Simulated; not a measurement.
Isomers of CH6FNSn, relaxed with PBE0-D4/def2-TZVP; electronic energies, one conformer each and not always the lowest. Functionals use def2-TZVPP; CBS adds triple-zeta CCSD(T) − MP2 to the MP2 limit of def2-TZVPP and def2-QZVPP.

Elements past krypton have def2 core potentials. Outer-core shells of Sn are correlated without core-valence functions. Spin–orbit coupling is left out.

Task: Order them by energy at frozen-core CCSD(T)/CBS, lowest first. (An estimate is asked.)
A. `FC[NH][SnH3]`
B. `[CH3][SnH]([NH2])[F]`
C. `N[CH](F)[SnH3]`

Result: B (0.0 kcal/mol), A (46.1 kcal/mol), C (54.4 kcal/mol).

Task: How do HF/CBS(def2), B2PLYP, PBE-D4, ωB97M-V place them (kcal/mol, against `[CH3][SnH]([NH2])[F]`)? (An estimate is asked.)

Result: The calculation gave: 
```tsv
isomer	HF/CBS(def2)	B2PLYP	PBE-D4	ωB97M-V
`N[CH](F)[SnH3]`	52.7	51.5	46.5	49.2
`FC[NH][SnH3]`	41.7	43.3	40.6	41.8
```

Wall-clock times of runs on species here: CCSD(T)/def2-TZVPP single point (3 runs), 2.2 to 2.6 min each. They ran on 4 threads of Arm Neoverse V1 or Arm Neoverse V2. Shared hosts; development build.
